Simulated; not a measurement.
Reactions of CdFH$_{3}$OSi, SMILES `[F][Cd][O][SiH3]`.

Calculated with an electronic-structure code (gas phase, PBE0-D4/def2-TZVP geometries, no zero-point term in ΔE). CBS: MP2 limit from def2 TZ/QZ plus the TZ coupled-cluster correction, frozen cores. This one scheme is used for every species, atoms too. DFT in def2-TZVPP. Open shells (•) are unrestricted, without spin–orbit coupling. Spin–orbit coupling would lower the free atoms: a little for F, O, Si. def2 core potentials past Kr. For Br, Cd, Ge, In, Mg outer-core shells are correlated without core-valence functions, so the limit isn't a true one: a few kJ/mol of doubt a bond, and 10 to 20 or more in all where bonds break to atoms. Scalar relativity is left out up to krypton. Each species was taken in one conformer, which may not be the lowest.

| reaction | CCSD(T)/CBS(def2) (kJ/mol) |
| --- | --- |
| `[F][Cd][O][SiH3]` + `CBNC` → `CNB[SiH3]` + `C[O][Cd][F]` | ? |
| `[F][Cd][O][SiH3]` + HBr → `[SiH3][O][Cd][Br]` + H–F | -117 |
| `[F][Cd][O][SiH3]` + `O[SiH2]S` → `[SiH3]O[SiH2]S` + `[OH][Cd][F]` | 0 |
| `[F][Cd][O][SiH3]` + `[F][GeH3]` → `[F][Cd][F]` + `[SiH3][O][GeH3]` | 10 |
| `[F][Cd][O][SiH3]` + `[SH][InH2]` → `[F][Cd][SH]` + `[SiH3][O][InH2]` | -36 |
| `[F][Cd][O][SiH3]` + `[OH][Mg][F]` → `[OH][Cd][O][SiH3]` + `[F][Mg][F]` | -31 |
| `[F][Cd][O][SiH3]` + NH₃ → `[NH2][Cd][O][SiH3]` + H–F | 35 |
| `[F][Cd][O][SiH3]` → `[OH][Cd][F]` + `[SiH2]` | 339 |
| `[F][Cd][O][SiH3]` → Cd (atom) + F• + 3 H• + O• + Si• | ? |
| `[F][Cd][O][SiH3]` + `C=CCC` → `[CH3][Cd][F]` + `C=CCO[SiH3]` | ? |

Question: Fill in the missing values. (Best estimate.)

Answer: Computed: `[F][Cd][O][SiH3]` + `CBNC` → `CNB[SiH3]` + `C[O][Cd][F]`: +228.0 kJ/mol; `[F][Cd][O][SiH3]` → Cd (atom) + F• + 3 H• + O• + Si•: +2020.0 kJ/mol; `[F][Cd][O][SiH3]` + `C=CCC` → `[CH3][Cd][F]` + `C=CCO[SiH3]`: +68.2 kJ/mol.

Largest T1 diagnostic: 0.018, for `[F][Cd][F]`.

Wall-clock times of runs on species here (2 to 13 atoms): PBE0-D4/def2-TZVPP single point (25 runs), 0.15 to 7 s each; PBE0-D4/def2-TZVP relaxation (25 runs), 0.76 s to 2.4 min each; CCSD(T)/def2-TZVPP single point (25 runs), 0.25 s to 9.9 min each; PBE0-D4/def2-TZVP vibrational analysis (25 runs), 0.9 s to 3.5 min each. They ran on 2 to 4 threads of various AMD EPYC, Arm Neoverse and Intel Xeon processors (where recorded). Some hosts were shared, so the times are rough. The program was a development build.
